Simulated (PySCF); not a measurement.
**Worked example: oscillator strength and radiative lifetime**

Al(F)(Me)2(OH2) (C2H8AlFO), SMILES O.[CH3][Al]([CH3])[F] (of its parts, which are bonded in the computed structure), neutral, multiplicity 1.

Geometry: B3LYP-D3(BJ)/def2-SVP. The structure was generated by enumeration; whether it is a known compound was not checked.

TDA-PBE/def2-SVPD in PySCF puts the first singlet state with f over 0.02 at 6.07 eV (vertical), with the transition dipole (0.215, 0.516, 0.222) in atomic units.

Q: Find the oscillator strength, the wavelength and the radiative lifetime that this transition would have in vacuum if emission retraced absorption.

A: 
|μ|² = 0.3618 au, so |μ| = 1.53 D. ΔE = 6.07/27.211 = 0.2231 hartree. f = (2/3) ΔE |μ|² = 0.054 (the program prints 0.054).
λ = 1239.84/6.07 = 204 nm; ν = 48958 cm⁻¹.
Einstein's coefficient A = 0.6670 ν² f s⁻¹ (ν in cm⁻¹) = 8.6e7 s⁻¹, so τ = 1/A = 12 ns. This state is S2; the lower singlet has f = 0.020. The figure is the radiative limit of this one transition; relaxation, internal conversion, crossing to triplets and a medium change what is measured.
